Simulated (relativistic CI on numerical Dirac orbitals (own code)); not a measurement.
**Level scheme of Pa¹³⁺**

Method of calculation: Dirac-Coulomb-Breit CI, KLI orbitals optimised for each configuration, model QED (radiative potential, 1s self-energy scaled to tabulated hydrogen-like ionisation energies), unscaled Slater integrals (own radial code, finite nucleus).

CI space (outside the closed core [Kr] 4d10 4f14): 5s2.5p6.5d10, 5s2.5p6.5d9.5f, 5s2.5p6.5d9.6s, 5s2.5p6.5d9.6p, 5s2.5p6.5d9.5g, 5s2.5p5.5d10.5f, 5s2.5p6.5d9.6d, 5s2.5p6.5d9.7s, 5s2.5p5.5d10.5g, 5s2.5p6.5d9.7p, 5s2.5p5.5d10.6s, 5s2.5p6.5d9.6f, 5s.5p6.5d10.5f, 5s2.5p6.5d9.7d, 5s2.5p6.5d9.8s, 5s2.5p5.5d10.6p, 5s2.5p6.5d9.6g, 5s2.5p6.5d9.8p, 5s.5p6.5d10.5g. Double excitations out of closed p, d and f shells are left out; levels of such configurations are missing from the list, as are those of other unlisted configurations, and high levels can miss mixing partners.

| No. | Configuration | Term | J | E (cm⁻¹) | % | Next component (%) | Landé g |
| --- | --- | --- | --- | --- | --- | --- | --- |
| 1 | 5s2.5p6.5d10 | 1S | 0 | 0 | 100 |  |  |
| 2 | 5s2.5p6.5d9.6s | 3D | 3 | 546024 | 100 |  | 1.333 |
| 3 | 5s2.5p6.5d9.6s | 1D | 2 | 552937 | 50 | 50 3D | 1.082 |
| 4 | 5s2.5p6.5d9.6s | 3D | 1 | 609887 | 100 |  | 0.497 |
| 5 | 5s2.5p6.5d9.6s | 3D | 2 | 615399 | 50 | 50 1D | 1.082 |
| 6 | 5s2.5p6.5d9.6p | 3P° | 2 | 726159 | 58 | 29 3D° | 1.330 |
| 7 | 5s2.5p6.5d9.6p | 3F° | 3 | 731691 | 47 | 33 1F° | 1.102 |
| 8 | 5s2.5p6.5d9.5f | 3P° | 0 | 780132 | 100 |  |  |
| 9 | 5s2.5p6.5d9.5f | 3P° | 1 | 786352 | 79 | 12 3D° | 1.333 |
| 10 | 5s2.5p6.5d9.6p | 3F° | 2 | 791298 | 76 | 13 1D° | 0.757 |
| 11 | 5s2.5p6.5d9.6p | 3D° | 1 | 800897 | 42 | 25 1P° | 0.951 |
| 12 | 5s2.5p6.5d9.5f | 3P° | 2 | 802414 | 62 | 30 3D° | 1.352 |
| 13 | 5s2.5p6.5d9.5f | 3H° | 5 | 806370 | 62 | 35 1H° | 1.025 |
| 14 | 5s2.5p6.5d9.5f | 3H° | 6 | 807477 | 100 |  | 1.166 |
| 15 | 5s2.5p6.5d9.5f | 3F° | 3 | 817257 | 55 | 36 3D° | 1.145 |
| 16 | 5s2.5p6.5d9.5f | 1D° | 2 | 817334 | 43 | 35 3F° | 0.915 |
| 17 | 5s2.5p6.5d9.5f | 3G° | 4 | 819966 | 39 | 39 3F° | 1.095 |
| 18 | 5s2.5p6.5d9.5f | 1G° | 4 | 825084 | 40 | 38 3F° | 1.077 |
| 19 | 5s2.5p6.5d9.5f | 3G° | 5 | 832287 | 77 | 21 1H° | 1.154 |
| 20 | 5s2.5p6.5d9.5f | 1F° | 3 | 837267 | 38 | 34 3D° | 1.076 |
| 21 | 5s2.5p6.5d9.5f | 3D° | 1 | 842934 | 63 | 15 5s2.5p6.5d9.6p 3P° | 0.780 |
| 22 | 5s2.5p6.5d9.6p | 3F° | 4 | 844021 | 93 | 4 5s2.5p6.5d9.5f 3F° | 1.244 |
| 23 | 5s2.5p6.5d9.6p | 1D° | 2 | 847954 | 52 | 33 3P° | 1.180 |
| 24 | 5s2.5p6.5d9.6p | 1P° | 1 | 849443 | 49 | 24 5s2.5p6.5d9.5f 3D° | 1.003 |
| 25 | 5s2.5p6.5d9.6p | 3D° | 3 | 855619 | 71 | 26 1F° | 1.238 |
| 26 | 5s2.5p6.5d9.5f | 3H° | 4 | 867904 | 72 | 19 1G° | 0.859 |
| 27 | 5s2.5p6.5d9.5f | 1D° | 2 | 868725 | 37 | 33 3P° | 1.202 |
| 28 | 5s2.5p6.5d9.5f | 3F° | 2 | 878766 | 57 | 26 3D° | 0.860 |
| 29 | 5s2.5p6.5d9.5f | 1H° | 5 | 881896 | 44 | 35 3H° | 1.052 |
| 30 | 5s2.5p6.5d9.5f | 3G° | 3 | 888747 | 52 | 32 3F° | 0.943 |

Energies count from the lowest computed level; ° marks odd parity.

The mean weight of the leading LS term, summed over parents, in these 30 levels is 64 %, and that of the leading jj configuration (from the same eigenvectors) 85 %, so jj coupling describes them better and the LS labels are nominal.

At this charge transitions that keep the count of f electrons are usually good to a few per cent. Levels and lines within the n = 5 or 6 shells can be off by up to 10 % or somewhat more, and those that change n by about 2 %, since core polarisation is missing. Levels that differ in their count of f electrons can be misplaced by several ten thousand cm⁻¹, since the correlation energy of f electrons is missing or only estimated; rates across such gaps can be off by orders of magnitude.

LS names give the leading component of a level, which can be under half, so a name can repeat, a term be missing and a line seem to break the LS rules.

Timing: the run behind this needed 2.1 s of wall time on one thread of Intel Xeon 6975P-C (Granite Rapids). The host was shared with other jobs, which can slow a run.
